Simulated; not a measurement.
Valence configurations of the mendelevium ion Md+ (all share [Rn]). Method: Dirac Kohn-Sham, BLYP, spin-unpolarised, spherical densities, point nucleus; open shells are shared between the two j in proportion to 2j + 1; computed with a radial shooting solver on a logarithmic mesh with Libxc functionals. Energies are relative to 5f13 7s1; eigenvalues in eV.

| valence | E (eV) | e(5f5/2) | e(5f7/2) | e(6d3/2) | e(6d5/2) | e(7p1/2) |
|---|---|---|---|---|---|---|
| 5f13.5 7s0.5 | -0.561 | -10.430 | -8.345 | - | - | - |
| 5f13 7s1 | 0.000 | -13.136 | -10.994 | - | - | - |
| 5f12.5 7s1.5 | 1.608 | -16.054 | -13.856 | - | - | - |
| 5f13 6d1 | 3.657 | -12.383 | -10.244 | -6.114 | -5.559 | - |
| 5f12 7s2 | 4.356 | -19.136 | -16.882 | - | - | - |
| 5f13 7p1 | 4.584 | -14.872 | -12.727 | - | - | -7.013 |
| 5f12 6d1 7s1 | 7.413 | -17.916 | -15.666 | -7.982 | -7.202 | - |
| 5f12 7s1 7p1 | 9.598 | -20.847 | -18.590 | - | - | -7.860 |
| 5f11 6d2 7s1 | 18.285 | -22.728 | -20.369 | -9.301 | -8.346 | - |
| 5f11 7s1 7p2 | 25.682 | -28.956 | -26.582 | - | - | -9.443 |

NIST lists [Rn] 5f13 7s1 as the ground configuration; this level of theory puts 5f13.5 7s0.5 lower, by 0.561 eV. The energies are those of spherical spin-averaged densities, not of single terms.

Timing: 10 timed runs behind this took 0.21 to 0.24 s of wall time each (median 0.23 s), on one thread (processor not recorded).
